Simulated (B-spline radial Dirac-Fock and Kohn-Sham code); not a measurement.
# Compton profile of U³⁷⁺

System: uranium as U³⁷⁺, configuration [Kr] 4d10 4f9.

Input file task.json (cfg lists n, l and occupation; rrms is the nuclear radius in fm):

```json
{"items": [{
  "Z": 92,
  "q": 37,
  "cfg": [[1, 0, 2], [2, 0, 2], [2, 1, 6], [3, 0, 2], [3, 1, 6], [3, 2, 10], [4, 0, 2], [4, 1, 6], [4, 2, 10], [4, 3, 9]],
  "A": 238,
  "rrms": 5.8571,
  "do": ["scatter"],
  "s": [0.0, 0.05, 0.1, 0.15, 0.2, 0.25, 0.3, 0.35, 0.4, 0.45, 0.5, 0.6, 0.7, 0.8, 0.9, 1.0, 1.1, 1.2, 1.4, 1.6, 1.8, 2.0, 2.5, 3.0, 3.5, 4.0, 5.0, 6.0],
  "pz": [0, 0.1, 0.14, 0.2, 0.28, 0.4, 0.57, 0.81, 1.1, 1.6, 2.3, 3.2, 4.6, 6.5, 9.2, 13.0, 18.0, 26.0, 37.0, 52.0, 74.0],
  "hv_scatter": [1000, 5000, 8047.8, 17479.3, 30000, 100000, 200000, 500000]
}]}
```

Run with: `python xray_run.py task.json out`

Calculated with a B-spline atomic structure program, using the impulse approximation on relativistic Hartree-Fock (Dirac-Fock) wave functions, averaged over the configuration. pz is in atomic units of momentum; subshell profiles are per electron, for a selection of subshells; open shells are spread over both j values by their weights.

```tsv
pz	J total	J 1s1/2	J 3d3/2	J 4p1/2	J 4f7/2
0	2.340	0.00743	0.0242	0.0693	0.0430
0.57	2.334	0.00743	0.0242	0.0693	0.0430
0.81	2.329	0.00743	0.0242	0.0693	0.0430
1.1	2.319	0.00743	0.0242	0.0692	0.0430
1.6	2.296	0.00742	0.0242	0.0688	0.0430
2.3	2.247	0.00742	0.0242	0.0674	0.0430
3.2	2.156	0.00741	0.0242	0.0632	0.0429
4.6	1.949	0.00739	0.0242	0.0510	0.0424
6.5	1.582	0.00735	0.0240	0.0294	0.0392
9.2	1.080	0.00726	0.0231	0.00959	0.0288
13	0.6439	0.00710	0.0199	0.00531	0.0134
18	0.3672	0.00681	0.0135	0.00387	0.00381
26	0.1715	0.00623	0.00538	0.000733	0.000479
37	0.07269	0.00527	0.00124	0.000308	3.60e-05
52	0.02899	0.00396	0.000183	0.000219	1.89e-06
74	0.01089	0.00242	1.70e-05	7.29e-05	< 1e-6
```

J(0) = 2.340. The 4d5/2 subshell gives the largest part, 14 %.

Mean momentum ⟨p⟩ by subshell (a.u.): 1s1/2 111, 2s1/2 39.6, 2p1/2 51.3, 2p3/2 41.3, 3s1/2 19.7, 3p1/2 23.4, 3p3/2 20.4, 3d3/2 24.6, 3d5/2 23.6, 4s1/2 10.9, 4p1/2 12.3, 4p3/2 11.2, 4d3/2 12.6, 4d5/2 12.3, 4f5/2 13.6, 4f7/2 13.5.
